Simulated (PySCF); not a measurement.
Vertical excitation energies

Species: C₄H₉F₂S (charge +1).
SMILES: `C[S@+](CF)CCF`

Method: TDDFT PBE0/def2-SVPD, vertical, gas phase, core orbitals frozen in the response in PySCF. One conformer (not necessarily the lowest) at the GFN2-xTB geometry, without solvent, vibrations or thermal averaging. Torsions of this conformer, `[CH3:1][S@+:2]([CH2:3][F:4])[CH2:5][CH2:6][F:7]`: C1–S2–C3–F4 -55°, C1–S2–C5–C6 -83°, S2–C5–C6–F7 62°.

Predict the UV-vis stick spectrum at this level.

| state | E (eV) | ν̃ (cm⁻¹) | f | \|μ\| (D) | main configurations (H = HOMO, L = LUMO) |
| --- | --- | --- | --- | --- | --- |
| S1 | 7.66 | 61740 | 0.022 | 0.87 | H→L (91%) |
| S2 | 7.83 | 63110 | 0.013 | 0.65 | H-1→L (83%), H-1→L+1 (9%) |
| S3 | 8.05 | 64940 | 0.026 | 0.92 | H→L+1 (74%), H-2→L (14%) |
| S4 | 8.13 | 65600 | 0.0080 | 0.51 | H-1→L+1 (65%), H-2→L (22%) |
| S5 | 8.24 | 66490 | 0.066 | 1.45 | H-2→L (58%), H→L+1 (22%), H-1→L+1 (11%) |
| S6 | 8.57 | 69090 | 0.029 | 0.94 | H-2→L+1 (87%) |

Triplets (Tamm–Dancoff): T1 6.62 eV, H-1→L (46%), H-2→L (41%); T2 7.06 eV, H-2→L+1 (39%), H-1→L+1 (31%), H→L+1 (14%).

The lowest singlet lies at 7.66 eV (162 nm, vacuum ultraviolet) and is weak; its leading configuration is HOMO→LUMO (91%). The strongest level in the table is S5 at 8.24 eV (150 nm, f = 0.066). Löwdin shares by element: HOMO fluorine 39% or more, carbon 23% or more, hydrogen 21% or more (atoms not listed hold the other 17%); LUMO sulfur 48%, carbon 34% or more (atoms not listed hold the other 18%). The listed states span 0.91 eV, and the widest gap between neighbours is 0.32 eV (S5 to S6). Of the 6 states listed, 5 reach f = 0.01 and none stays under 0.0005. The oscillator strengths of these states sum to 0.163; summed over the whole spectrum of an exact calculation they would give the number of electrons, 66 (Thomas–Reiche–Kuhn). Only the lowest 6 singlets were computed, as vertical energies without vibronic structure.

Cost: about 29 s of CPU time on one thread; the machine was shared, so the figure is rough.
